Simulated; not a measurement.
Start from `CS[SiH2][SiH2]N` and change one atom or group to get `CS[SiH2][SiH3]`.

PBE0-D4/def2-TZVP geometries, multiplicity 1. Each molecule was computed in one conformer, which needn't be the lowest.

| property | `CS[SiH2][SiH2]N` |
| --- | --- |
| HOMO–LUMO gap (PBE0/def2-TZVPP) / eV | 6.36 |
| HOMO energy (PBE0/def2-TZVPP) / eV | -6.79 |
| HOMO energy (PBE/def2-TZVPP) / eV | -5.64 |
| size of the dipole moment (PBE/def2-TZVPP) / D | 1.76 |
| LUMO energy (B3LYP/def2-TZVPP) / eV | -0.60 |
| HOMO–LUMO gap (ωB97M-V/def2-TZVPP) / eV | 10.16 |

(1) Give the same properties after the change, and the shifts. (Best estimate.)

## Answers

(1) The calculation gave: 
```
                                      property  `CS[SiH2][SiH3]`  shift
          HOMO–LUMO gap (PBE0/def2-TZVPP) / eV              6.78   0.42
            HOMO energy (PBE0/def2-TZVPP) / eV             -6.94  -0.15
             HOMO energy (PBE/def2-TZVPP) / eV             -5.74  -0.10
size of the dipole moment (PBE/def2-TZVPP) / D              1.30  -0.46
           LUMO energy (B3LYP/def2-TZVPP) / eV             -0.32   0.28
       HOMO–LUMO gap (ωB97M-V/def2-TZVPP) / eV             10.75   0.59
```

With PBE0 the HOMO falls by 0.15 eV and the LUMO rises by 0.27 eV, so the gap widens by about 0.42 eV. PBE moves the HOMO by -0.10 eV and ωB97M-V by -0.24 eV. Dipoles are sizes alone; their direction can turn.

B3LYP here is the variant with VWN-RPA as its local correlation; programs differ in this.

Positive LUMOs are unbound, so they and the gaps depend on the basis.

Wall-clock times of runs on species here (12 to 14 atoms): PBE0-D4/def2-TZVPP single point (2 runs), 2 to 3.6 s each on 2 to 4 threads, plus one NVIDIA H100 GPU for one of the runs; PBE0-D4/def2-TZVP relaxation (2 runs), 25 to 92 s each on 2 to 4 threads, plus one NVIDIA H100 GPU for one of the runs. They ran on AMD EPYC 7R13 or Arm Neoverse V1. The hosts and some GPUs were shared, so the times are rough. The program was a development build.
